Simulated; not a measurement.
(1) Predict a relaxed structure of cis-MnBr2(acac)2 (C₁₀H₁₄Br₂MnO₄), charge 0, quartet, at PBE-D4/def2-SVP.

Answers

(1) 
```csv
atom,x (Å),y (Å),z (Å)
Mn1,0.628,0.288,1.036
Br2,2.582,1.577,1.401
Br3,0.277,-0.264,3.313
O4,0.719,0.726,-0.876
C5,1.501,0.204,-1.745
C6,1.484,0.875,-3.095
C7,2.340,-0.906,-1.507
C8,2.366,-1.602,-0.284
C9,3.229,-2.825,-0.110
O10,1.692,-1.281,0.761
H11,2.026,0.294,-3.864
H12,0.437,1.045,-3.415
H13,1.958,1.875,-2.996
H14,2.965,-1.274,-2.331
H15,3.696,-3.152,-1.057
H16,2.622,-3.648,0.317
H17,4.023,-2.596,0.631
O18,-0.492,1.832,1.219
C19,-1.775,1.873,1.260
C20,-2.339,3.234,1.579
C21,-2.626,0.774,1.035
C22,-2.154,-0.504,0.668
C23,-3.122,-1.627,0.395
O24,-0.919,-0.818,0.547
H25,-3.439,3.270,1.481
H26,-2.053,3.501,2.618
H27,-1.874,3.991,0.916
H28,-3.710,0.932,1.101
H29,-4.169,-1.278,0.328
H30,-3.039,-2.370,1.216
H31,-2.835,-2.148,-0.541
```
Point group C2 (tolerance 0.1 Å). The metal has 6 neighbours: Br 2.37 Å, Br 2.37 Å, O 1.96 Å, O 1.92 Å, O 1.92 Å, O 1.96 Å. This is one stationary point.

The PBE-D4/def2-SVP relaxation behind this (31 atoms in its input) needed 78 s of wall time on one NVIDIA H100 GPU, with 2 threads of AMD EPYC 7R13. The host and GPU were shared with other jobs. The program was a development build.
